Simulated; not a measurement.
Values are calculated unless marked as measured or tabulated.
Task: Mc I, 115 electrons, occupied as [Rn] 5f14 6d10 7s2 7p3 (a chosen configuration; the ground configuration is not known). Code: a radial shooting solver on a logarithmic mesh with Libxc functionals. Model: Dirac Kohn-Sham, revPBE, spin-unpolarised, spherical densities, point nucleus; open shells fill j = l - 1/2 first. Some entries of the table are withheld. Estimate them.

orbital  occ.  eigenvalue (eV)  <r> (bohr)  <r^2> (bohr^2)
1s1/2       2        -208205.2    0.009182       0.0001248
2s1/2       2        -42917.06     0.03775        0.001769
2p1/2       2        -41550.70     0.02917        0.001134
2p3/2       4        -28791.42     0.04326        0.002289
3s1/2       2        -11561.50      0.1009         0.01185
3p1/2       2        -10968.97     0.09337         0.01037
3p3/2       4        -7864.975      0.1185         0.01639
3d3/2       4              (1)      0.1008         0.01195
3d5/2       6              (2)      0.1075         0.01345
4s1/2       2        -3349.149      0.2169         0.05339
4p1/2       2        -3071.886      0.2129         0.05193
4p3/2       4        -2179.415      0.2584         0.07596
4d3/2       4        -1789.019      0.2495             (3)
4d5/2       6        -1651.011      0.2612             (4)
4f5/2       6        -1139.790      0.2401         0.06647
4f7/2       8        -1098.831      0.2456         0.06937
5s1/2       2        -894.8419      0.4276          0.2048
5p1/2       2        -772.4400      0.4347          0.2127
5p3/2       4        -512.1286      0.5225          0.3065
5d3/2       4        -345.7832      0.5491          0.3415
5d5/2       6        -310.0916      0.5742          0.3732
6s1/2       2        -175.0610      0.8593          0.8223
6p1/2       2        -130.0243      0.9135          0.9326
5f5/2       6        -112.1491      0.6505          0.4897
5f7/2       8        -104.2296      0.6658          0.5131
6p3/2       4         -72.0278       1.138           1.449
6d3/2       4         -22.3301       1.427           2.329
6d5/2       6         -17.4680       1.533           2.698
7s1/2       2         -17.0372       2.067           4.809
7p1/2       2          -7.3113       2.551           7.477
7p3/2       1          -2.4462       3.889           17.88

Result: 
(1) 3d3/2 eigenvalue (eV): -7067.362
(2) 3d5/2 eigenvalue (eV): -6562.040
(3) 4d3/2 <r^2> (bohr^2): 0.07173
(4) 4d5/2 <r^2> (bohr^2): 0.07838

Cost: the run behind this took 0.27 s (wall time) on one thread (processor not recorded).
